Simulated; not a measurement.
Ideal-gas functions of C$_{2}$H$_{2}$FGe (`C#[C][GeH][F]`) radical at 800 K and 1 bar, from a frequency run at PBE0-D4/def2-TZVP.

Molar mass 117.65 g/mol, point group C1 (symmetry number 1), electronic degeneracy 2, moments of inertia 38.334, 166.071, 201.259 u Å². Harmonic wavenumbers (cm⁻¹, unscaled): 125, 213, 311, 519, 619, 674, 697, 712, 744, 2082, 2130, 3461.

Use S(trans) = R[1.5 ln M + 2.5 ln T − 1.1517]; rotational temperatures θ = 24.2544 K / I; S(rot) = R[ln(√π/σ · √(T³/θAθBθC)) + 1.5]; for each mode x = 1.438777 ν̃/T, S = R[x/(eˣ − 1) − ln(1 − e⁻ˣ)] and H = RT x/(eˣ − 1); 1 cm⁻¹ = 0.0119627 kJ/mol; R = 8.31446 J/(mol·K).

Task: By hand: the entropy, in J/(mol·K).

Result: Translation 188.8. Rotation: θ = 0.6327, 0.146, 0.1205 K, giving 119.3. Vibration, mode by mode: 20.74, 16.34, 13.25, 9.18, 7.84, 7.21, 6.96, 6.80, 6.49, 0.95, 0.89, 0.12, in all 96.8. Electronic 5.8. Sum 410.7 J/(mol·K).

Task: By hand: H − E and G − E in kJ/mol, counted from the electronic energy.

Result: Zero-point energy ½ × 12287 × 0.0119627 = 73.5; thermal vibration 38.4; translation, rotation and pV give 4 RT = 26.6. H − E = 138.5 kJ/mol, and G − E = 138.5 − 800 × 410.7/1000 = -190.1 kJ/mol.

Vibration gives 24 % of the entropy, 20.7 J/(mol·K) of it from the mode under 150 cm⁻¹: soft modes count most, and the harmonic formula is weakest for them. The sum counts one conformer and one mirror image; others add a mixing term.

Wall times of runs on this molecule (6 atoms): PBE0-D4/def2-TZVP relaxation, 6 s; PBE0-D4/def2-TZVP vibrational analysis, 24 s. They ran on 4 threads (processor not recorded). The program was a development build.
